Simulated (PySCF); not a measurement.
Bonds (- single, = double, # triple, : aromatic): C1-C2 1.509 Å, C2-O3 1.402 Å, C2-C4 1.524 Å, C4-F5 1.338 Å, C4-F6 1.346 Å, C4-F7 1.332 Å. C1 carries H8, H9, H10; C2 carries H11; O3 carries H12. Stereochemistry as in C[C@H](O)C(F)(F)F.

How the numbers were obtained: shieldings: GIAO B97-2/pcSseg-2, structure optimised with PBE0-D3(BJ)/def2-TZVP, in PySCF 2.14.0 with density-fitted response routines (non-relativistic Hamiltonian, averaged over atoms made equivalent by symmetry, fast rotation or ring inversion, one computed conformer, in vacuum).

δ = σ(ref) − σ, references computed at the same level: 13C and 1H against TMS; 17O vs H2O; 19F against CFCl3.

```csv
atoms,nucleus,count,δ (ppm)
H12,1H,1,1.50
C2,13C,1,73.5
C1,13C,1,16.3
H8/H9/H10,1H,3,?
H11,1H,1,?
C4,13C,1,137.0
O3,17O,1,38.2
F5/F6/F7,19F,3,-95.8
```

Q: Fill in the missing shifts.

A: 
- H11: 4.05 ppm, hydrogen on an sp3 CH bonded to O; its carbon carries O, which withdraws density
- H8/H9/H10: 1.31 ppm, hydrogen on a methyl carbon

OH/NH shifts are gas-phase values; hydrogen bonding in solution moves them, usually downfield. Shifts are as computed. Against solution values, carbons near 30 ppm lie about +3 ppm off and those near 130 ppm about +7 ppm. Of 1211 compounds with measured shifts, 218 miss one by over three times the rms of a fit or turn the order of signals round; such compounds aren't used in these exercises. Unscaled 19F shifts against computed CFCl3 carry errors that often reach 10 to 50 ppm. Experimental scales use liquid or dissolved standards, which lie at an offset from isolated H2O (liquid H2O: subtract about 36 ppm).

The B97-2/pcSseg-2 NMR shielding run behind this (12 atoms in its input) took 37 s of wall time on one thread of Arm Neoverse V2, with a peak memory of 1.4 GiB. The host was shared with other jobs.
